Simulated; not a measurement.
Polarisabilities and homonuclear dispersion coefficients (atomic units). Method: scalar-relativistic Kohn-Sham, LB94 model potential, spin-polarised, spherical densities, finite nucleus; open shells are filled with parallel spins first (spin-orbit coupling, left out, can overturn this in heavy ions); Fermi nuclear charge, rms radius of each element as measured or else 0.836 A^(1/3) + 0.57 fm; computed with a radial shooting solver on a logarithmic mesh with Libxc functionals. Response by self-consistent Sternheimer equations with the Hartree and adiabatic LDA kernel, the relativistic mass of each level held fixed and spin-orbit coupling left out. For heavy and open-shell atoms this level of theory can miss by tens of per cent. "Uncoupled" leaves out the induced potential. Quadrupole and octupole values are given only where no p, d or f shell is open.

species  configuration  alpha1 (bohr^3)  alpha1, uncoupled  alpha2 (bohr^5)  alpha3 (bohr^7)     C6     C8  recommended alpha1
Lu3+         [Xe] 4f14            4.312              8.504            7.883            44.77  21.31  224.3                   -
B         [He] 2s2 2p1            21.11              33.14                -                -  98.70      -        20.5 +/- 0.1
Co        [Ar] 3d7 4s2            39.65              70.91                -                -  294.4      -            55 +/- 4
Ne+       [He] 2s2 2p5            1.324              1.569                -                -  2.290      -                   -
Pu+       [Rn] 5f6 7s1            48.58              91.98                -                -      -      -                   -

Recommended values: Schwerdtfeger and Nagle, table of static dipole polarisabilities (2023 update), measured or computed.

Timing: 5 timed runs behind this took 0.17 to 3.6 s of wall time each (median 0.63 s), on one thread (processor not recorded).
